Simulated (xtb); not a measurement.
Intended: dimethylamine (C2H7N), singlet, geometry from GFN2-xTB, GFN2-xTB (xtb).

The xtb input:
```
$ xtb mol.xyz --gfn 2 --chrg 0 --uhf 0 --json

# file mol.xyz
9

C    -0.03569820   -0.19812946    1.20885066
N    -0.01154258    0.58084668   -0.01145657
C    -0.03127914   -0.24555833   -1.20023843
H     0.79495153   -0.91719079    1.28867119
H     0.00160531    0.47631350    2.06242479
H    -0.97233828   -0.75537051    1.24598034
H     0.81745163    1.16872016   -0.02150966
H     0.79960582   -0.96714418   -1.24864846
H     0.00920307    0.39476842   -2.07955436
H    -0.96781698   -0.80389660   -1.21884120
```

It wrote (shortened):

```
   ID    Z sym.   atoms
    1    6 C      1, 3
    2    7 N      2
    3    1 H      4-9

           -------------------------------------------------
          |                Calculation Setup                |
           -------------------------------------------------

           -------------------------------------------------
          |                 G F N 2 - x T B                 |
           -------------------------------------------------

          ...................................................
          :                      SETUP                      :
          :.................................................:
          :  # basis functions                  18          :
          :  # atomic orbitals                  18          :
          :  # shells                           12          :
          :  # electrons                        19          :
          :  max. iterations                   250          :
          :  Hamiltonian                  GFN2-xTB          :
          :  restarted?                      false          :
          :  GBSA solvation                  false          :
          :  PC potential                    false          :
          :  electronic temp.          300.0000000     K    :
          :  accuracy                    1.0000000          :
          :  -> integral cutoff          0.2500000E+02      :
          :  -> integral neglect         0.1000000E-07      :
          :  -> SCF convergence          0.1000000E-05 Eh   :
          :  -> wf. convergence          0.1000000E-03 e    :
          :  Broyden damping             0.4000000          :
          :  net charge                          0          :
          :  unpaired electrons                  0          :
          ...................................................

 iter      E             dE          RMSdq      gap      omega  full diag
   1    -10.2397539 -0.102398E+02  0.287E+00   10.43       0.0  T
   2    -10.2641620 -0.244081E-01  0.237E+00    9.63       1.0  T
   3    -10.2726882 -0.852622E-02  0.136E+00   10.09       1.0  T
   4    -10.2729311 -0.242877E-03  0.296E-01   10.11       1.0  T
   5    -10.2729370 -0.591363E-05  0.893E-02   10.08       1.0  T
   6    -10.2729454 -0.838675E-05  0.458E-02   10.11       1.0  T
   7    -10.2729585 -0.130885E-04  0.451E-03   10.10       7.4  T
   8    -10.2729585 -0.363276E-08  0.219E-03   10.10      15.2  T
   9    -10.2729585 -0.813995E-08  0.235E-04   10.10     141.6  T
[...]
         :: total energy             -10.150344831707 Eh    ::
[...]
     2   7 N        2.675    -0.199    25.333     7.475
     3   6 C        2.770    -0.071    29.745     8.932
     4   1 H        0.923     0.024     2.681     2.561
     5   1 H        0.925     0.039     2.460     2.453
     6   1 H        0.924     0.054     2.273     2.358
     7   1 H        0.860     0.152     1.385     1.844
     8   1 H        0.923     0.014     2.823     2.628
     9   1 H        0.925     0.019     2.753     2.595

 Mol. C6AA /au·bohr⁶  :        590.324760
 Mol. C8AA /au·bohr⁸  :      12039.363577
 Mol. α(0) /au        :         37.449512

Wiberg/Mayer (AO) data.
largest (>0.10) Wiberg bond orders for each atom

 ---------------------------------------------------------------------------
     #   Z sym  total        # sym  WBO       # sym  WBO       # sym  WBO
 ---------------------------------------------------------------------------
     1   6 C    3.984 --     2 N    1.027     5 H    0.984     6 H    0.982
                             4 H    0.972
     2   7 N    3.221 --     3 C    1.240     1 C    1.027     7 H    0.926
     3   6 C    3.279 --     2 N    1.240     9 H    0.984     8 H    0.983
     4   1 H    0.999 --     1 C    0.972
     5   1 H    0.998 --     1 C    0.984
     6   1 H    0.997 --     1 C    0.982
     7   1 H    0.975 --     2 N    0.926
     8   1 H    0.999 --     3 C    0.983
     9   1 H    1.000 --     3 C    0.984
 ---------------------------------------------------------------------------

Topologies differ in total number of bonds
Writing topology from bond orders to xtbtopo.mol

molecular dipole:
                 x           y           z       tot (Debye)
 q only:        0.204       0.068       0.316
   full:        0.636       0.051       0.338       1.836
molecular quadrupole (traceless):
                xx          xy          yy          xz          yz          zz
 q only:       -0.182       0.844       0.002      -0.319      -0.289       0.180
  q+dip:        0.655       1.105      -0.267      -0.903      -0.480      -0.389
   full:        0.377       1.370      -0.378      -0.904      -0.578       0.001

           -------------------------------------------------
          | TOTAL ENERGY              -10.150344831707 Eh   |
          | GRADIENT NORM               0.062961736974 Eh/α |
          | HOMO-LUMO GAP              10.095614102705 eV   |
           -------------------------------------------------

normal termination of xtb
```

Task: Find the mistake and give the fix.

Result: The first line of the XYZ file counts one atom too few. The run ends without an error, but with the wrong result: -10.15034 Eh against -10.75424 Eh for the correct input (379.0 kcal/mol). Signs: gap 10.10 eV in place of 11.21 eV; gradient norm 0.063 Eh/bohr in place of 0.000 Eh/bohr. Mend: give the true count.
```diff
 # file mol.xyz
-9
+10
```
